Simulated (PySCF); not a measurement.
This PySCF input asks for the NMR shieldings of SMILES CCC[AsH][SiH2]NC, C4H14AsNSi; the geometry comes from GFN2-xTB.

```python
import basis_set_exchange as bse
import numpy as np
from pyscf import gto, dft
from pyscf.prop import nmr

atoms = """
C    -3.048670    0.871169    0.289488
C    -2.407768   -0.499376    0.461717
C    -1.696697   -0.958922   -0.806304
As   -0.283492    0.306774   -1.413294
Si    1.239339   -0.253461    0.241768
N     2.660451    0.645925   -0.119542
C     3.818157    0.604052    0.734844
H    -2.279569    1.621929    0.094544
H    -3.741507    0.863594   -0.550518
H    -3.592702    1.160225    1.185850
H    -1.692015   -0.463093    1.288153
H    -3.180442   -1.227534    0.728793
H    -1.254494   -1.946163   -0.640686
H    -2.432890   -1.064321   -1.610857
H     0.297608   -0.689742   -2.392866
H     1.462943   -1.712182    0.405724
H     0.851474    0.213517    1.586118
H     2.917214    0.749404   -1.090894
H     4.456710    1.470390    0.554010
H     3.480660    0.628210    1.768533
H     4.416769   -0.303454    0.594355
"""
names = dict.fromkeys(["C", "As", "Si", "N", "H"], "pcSseg-1")
basis = {el: gto.basis.parse(bse.get_basis(n, elements=[el], fmt="nwchem")) for el, n in names.items()}
mol = gto.M(atom=atoms, basis=basis, charge=0, verbose=0)
mf = dft.RKS(mol, xc="PBE0")
mf.grids.level = 2
mf.grids.alignment = dft.numint.BLKSIZE   # the property module wants whole blocks of grid points
mf.conv_tol = 1e-9
mf.kernel()

calc = nmr.RKS(mf)   # GIAO
C = mf.mo_coeff
Co = C[:, mf.mo_occ > 0]
resp = mf.gen_response(singlet=True, hermi=2)
def vind(x):   # induced exchange potential for any number of trial vectors
    d = np.einsum("pi,xij,qj->xpq", C, 2 * x.reshape(-1, C.shape[1], Co.shape[1]), Co, optimize=True)
    return np.einsum("xpq,pi,qj->xij", resp(d - d.transpose(0, 2, 1)), C, Co, optimize=True).ravel()
mo1, _ = nmr.rhf.solve_mo1(calc, with_cphf=vind)
sigma = calc.kernel(mo1)
for i, s in enumerate(sigma):   # ppm
    print("%2d %-2s %9.2f" % (i, mol.atom_pure_symbol(i), np.trace(s) / 3))
```

Question: Give the expected output.

Answer: 
```
 0 C     169.73
 1 C     161.14
 2 C     165.15
 3 As   1798.75
 4 Si    375.15
 5 N     253.49
 6 C     151.68
 7 H      30.09
 8 H      31.01
 9 H      30.53
10 H      30.41
11 H      29.87
12 H      29.22
13 H      30.21
14 H      29.17
15 H      26.29
16 H      26.73
17 H      32.14
18 H      28.68
19 H      29.08
20 H      28.77
```

These numbers come from an equivalent density-fitted implementation of the same equations, which agrees with the script to about 0.01 ppm for H and up to a few tenths of a ppm for heavy atoms, so last digits may differ.

Relativistic effects, spin–orbit coupling among them, are left out; they matter for As and for the light atoms bonded to it.

Size and cost of the density-fitted run: 220 basis functions, 89 s wall time on 1 thread of an Arm Neoverse N1, shared host; peak memory 1.1 GiB.
